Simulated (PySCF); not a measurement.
Q: What does the PBE0-D3(BJ)/def2-SVP structure of `O=S(=O)([O-])C1=CC=CO1` look like in three dimensions? (Charge -1.)

A: 
```xyz
12
C4H3O4S angstrom
O      2.350   -1.566    0.050
S      2.145   -0.106    0.061
O      2.472    0.564    1.331
O      2.614    0.600   -1.144
C      0.348    0.001   -0.035
C     -0.597   -0.983   -0.112
C     -1.863   -0.318   -0.157
C     -1.581    1.016   -0.102
O     -0.250    1.213   -0.028
H     -0.372   -2.046   -0.131
H     -2.853   -0.767   -0.221
H     -2.200    1.910   -0.105
```

Orientation and origin are arbitrary. Atoms count from 1 in this order. All 3 O–S bonds measure 1.473 to 1.475 Å. C6 (aromatic CH carbon) is planar (angles 129.6°, 124.2° and 106.2°, sum 360.0°, 0.00 Å off the plane of its three neighbours). The 3 C–C bonds span 1.365 Å (C7–C8, aromatic) to 1.430 Å (C6–C7, aromatic), a spread of 0.065 Å. C8 (aromatic CH next to a ring oxygen) is planar (angles 133.3°, 116.3° and 110.4°, sum 360.0°, 0.00 Å off the plane of its three neighbours).

Bonds between heavy atoms (Å): O1=S2 1.475, S2=O3 1.473, S2–O4 1.473, S2–C5 1.803, C5–C6 1.367, C6–C7 1.430, C7–C8 1.365, C8–O9 1.347, C5–O9 1.351.

Computed with PBE0-D3(BJ)/def2-SVP geometry optimisation, gas phase (PySCF).

Point group: Cs (tolerance 0.08 Å). Whether it is a minimum is left open (no frequencies). The geometry's basis has no diffuse functions, a weakness for an anion.

Time: 57 s wall. Hardware: Arm Neoverse V1, one thread, on a shared host. These figures are those of the optimisation.
